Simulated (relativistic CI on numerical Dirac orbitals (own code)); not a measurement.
Level scheme of Cf⁴⁺

Calculated at this level of theory: Dirac-Coulomb-Breit CI, separate exchange-only KLI orbitals for each configuration, model QED, valence Slater integrals scaled by 0.75 (own radial code, finite nucleus).

CI space (outside the closed core [Rn]): 5f8.

The lowest level is 5f8 7F_6, with 65 % of that term; Hund's rules for 5f8 give 7F with J = 6, in agreement.

| No. | Configuration | Term | J | E (cm⁻¹) | % | Landé g | jj configuration (%) |
| --- | --- | --- | --- | --- | --- | --- | --- |
| 1 | 5f8 | 7F | 6 | 0.0 | 65 | 1.423 | 5f7/2^2 (39) |
| 2 | 5f8 | 7F | 4 | 4186.9 | 36 | 1.409 | 5f7/2^2 (51) |
| 3 | 5f8 | 7F | 5 | 6180.6 | 76 | 1.445 | 5f5/2^5 5f7/2^3 (55) |
| 4 | 5f8 | 7F | 2 | 8781.0 | 48 | 1.431 | 5f7/2^2 (35) |
| 5 | 5f8 | 7F | 3 | 8887.8 | 62 | 1.441 | 5f5/2^5 5f7/2^3 (59) |
| 6 | 5f8 | 7F | 1 | 11298.5 | 65 | 1.447 | 5f5/2^5 5f7/2^3 (50) |
| 7 | 5f8 | 7F | 0 | 11369.5 | 61 |  | 5f5/2^4 5f7/2^4 (43) |
| 8 | 5f8 | 3H | 6 | 14821.2 | 19 | 1.100 | 5f7/2^2 (52) |
| 9 | 5f8 | 7F | 4 | 17080.2 | 50 | 1.332 | 5f5/2^4 5f7/2^4 (41) |
| 10 | 5f8 | 5L | 10 | 19813.3 | 59 | 1.146 | 5f5/2^5 5f7/2^3 (78) |
| 11 | 5f8 | 5D | 4 | 19899.1 | 36 | 1.158 | 5f5/2^5 5f7/2^3 (52) |
| 12 | 5f8 | 5H | 7 | 20682.7 | 23 | 1.101 | 5f5/2^5 5f7/2^3 (90) |
| 13 | 5f8 | 5H | 5 | 21744.9 | 30 | 1.122 | 5f5/2^5 5f7/2^3 (69) |
| 14 | 5f8 | 7F | 2 | 22346.5 | 36 | 1.383 | 5f5/2^4 5f7/2^4 (38) |
| 15 | 5f8 | 5L | 8 | 22863.9 | 34 | 1.100 | 5f5/2^5 5f7/2^3 (74) |
| 16 | 5f8 | 5G | 3 | 23080.8 | 38 | 0.889 | 5f5/2^5 5f7/2^3 (68) |
| 17 | 5f8 | 5L | 9 | 23479.4 | 56 | 1.126 | 5f5/2^5 5f7/2^3 (56) |
| 18 | 5f8 | 5L | 6 | 24190.5 | 30 | 1.003 | 5f5/2^4 5f7/2^4 (46) |
| 19 | 5f8 | 5G | 2 | 25124.4 | 62 | 0.538 | 5f5/2^5 5f7/2^3 (55) |
| 20 | 5f8 | 5F | 5 | 26136.7 | 25 | 1.213 | 5f5/2^5 5f7/2^3 (84) |
| 21 | 5f8 | 3H | 6 | 26845.6 | 26 | 1.120 | 5f5/2^5 5f7/2^3 (56) |
| 22 | 5f8 | 3P | 0 | 27475.9 | 37 |  | 5f5/2^5 5f7/2^3 (33) |
| 23 | 5f8 | 5L | 7 | 27590.2 | 27 | 1.089 | 5f5/2^4 5f7/2^4 (53) |
| 24 | 5f8 | 5F | 4 | 28541.7 | 34 | 1.219 | 5f5/2^4 5f7/2^4 (49) |
| 25 | 5f8 | 3H | 5 | 28555.0 | 24 | 1.158 | 5f5/2^5 5f7/2^3 (60) |
| 26 | 5f8 | 5D | 3 | 28677.5 | 35 | 1.333 | 5f5/2^5 5f7/2^3 (47) |
| 27 | 5f8 | 5H | 7 | 29458.8 | 27 | 1.124 | 5f5/2^4 5f7/2^4 (61) |
| 28 | 5f8 | 5L | 8 | 30748.5 | 41 | 1.135 | 5f5/2^4 5f7/2^4 (73) |
| 29 | 5f8 | 5P | 2 | 30839.3 | 29 | 1.504 | 5f5/2^5 5f7/2^3 (62) |
| 30 | 5f8 | 3H | 4 | 31105.5 | 30 | 0.845 | 5f5/2^4 5f7/2^4 (46) |

Energies count from the lowest computed level. Filled j subshells are mostly left out of the jj labels.

The mean weight of the leading LS term, summed over parents, in these 30 levels is 41 %, and that of the leading jj configuration (from the same eigenvectors) 56 %, so jj coupling describes them better and the LS labels are nominal.

One configuration and one scale for all Slater integrals: terms of lower spin can come out thousands of cm⁻¹ low, and their order can be wrong.

LS names give the leading component of a level, which can be under half, so a name can repeat, a term be missing and a line seem to break the LS rules.

Time and hardware: the calculation behind this took 0.43 s (wall time) on one thread (processor not recorded).
